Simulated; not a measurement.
System: Co (charge 0, quartet).

Parts of the frozen-core correlation energy in def2-SVP (unnamed code hartree). Frozen orbitals: 9; correlated occupied orbitals by spin: 6 and 3; virtual: 16 and 19.

```
term                             value
-------------------------  -----------
reference (HF)             -1381.21103
MP2 opposite-spin             -0.08710
MP2 same-spin                 -0.05421
CCSD correlation              -0.15379
(T)                           -0.00383
CCSDT minus CCSD(T)           -0.00027
CCSDT(Q) minus CCSD(T)        -0.00002
T1 diagnostic                    0.014
largest doubles amplitude        0.128
<S^2> of the reference           3.759
```
